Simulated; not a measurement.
Reactions of H3InOS, SMILES `[OH][InH][SH]`.

Isolated molecules relaxed with PBE0-D4/def2-TZVP; ΔE leaves out vibrations. CBS: MP2 limit from def2 TZ/QZ plus the TZ coupled-cluster correction, frozen cores. This one scheme is used for every species, atoms too. DFT in def2-TZVPP. No spin–orbit coupling; open shells (•) take unrestricted orbitals. Spin–orbit coupling would lower the free atoms: a little for Cl. def2 core potentials past Kr. For In outer-core shells are correlated without core-valence functions, so the limit isn't a true one: a few kJ/mol of doubt a bond, and 10 to 20 or more in all where bonds break to atoms. Each species was taken in one conformer, which may not be the lowest.

```
                                                  reaction  PBE-D4 (kJ/mol)  HF/CBS(def2) (kJ/mol)  r2SCAN-D4 (kJ/mol)  ωB97M-V (kJ/mol)  CCSD(T)/CBS(def2) (kJ/mol)
                 `[OH][InH][SH]` + H₂ → `[SH][InH2]` + H₂O               13                     -7                  16                 8                          16
             `[OH][InH][SH]` + Cl• → `[OH][In][SH]`• + HCl             -170                    -99                -160              -146                        -144
`[OH][InH][SH]` + `F[C](F)F`• → `[OH][In][SH]`• + `FC(F)F`             -173                   -148                -164              -172                        -172
             `[OH][InH][SH]` + H₂S → `[SH][InH][SH]` + H₂O              -62                    -64                 -61               -62                         -62
               `[OH][InH][SH]` + H• → `[OH][In][SH]`• + H₂             -164                   -128                -166              -152                        -154
       `[OH][InH][SH]` + `CCO` → `C[CH](O)[InH][SH]` + H₂O               61                     99                  70                71                          68
        `[OH][InH][SH]` + `CNC` → `C[N](C)[InH][SH]` + H₂O               23                     42                  27                25                          16
 `[OH][InH][SH]` + `NB(O)Cl` → `[OH][InH][OH]` + `NB(S)Cl`              116                    145                 124               127                         119
              `[OH][InH][SH]` + H–F → `[F][InH][SH]` + H₂O              -38                    -49                 -41               -40                         -33
        `[OH][InH][SH]` + `CNC` → `C[N](C)[InH][OH]` + H₂S               86                    104                  88                87                          78
```

Largest T1 diagnostic: 0.020, for `[OH][In][SH]`•.

Wall times of runs on species here (2 to 13 atoms): PBE-D4/def2-TZVPP single point (20 runs), 0.1 to 18 s each on 2 to 4 threads, plus one NVIDIA H100 GPU for 3 of the runs; r2SCAN-D4/def2-TZVPP single point (20 runs), 0.2 to 15 s each on 2 to 4 threads, plus one NVIDIA H100 GPU for 3 of the runs; CCSD(T)/def2-TZVPP single point (20 runs), 0.1 s to 1.9 min each on 2 to 4 threads, plus one NVIDIA H100 GPU for 8 of the runs; PBE0-D4/def2-TZVP vibrational analysis (16 runs), 0.15 s to 1.7 min each on 2 to 4 threads, plus one NVIDIA H100 GPU for one of the runs. They ran on AMD EPYC 7R13 or Arm Neoverse V2 (where recorded). Some hosts and some GPUs were shared, and the program was a development build.
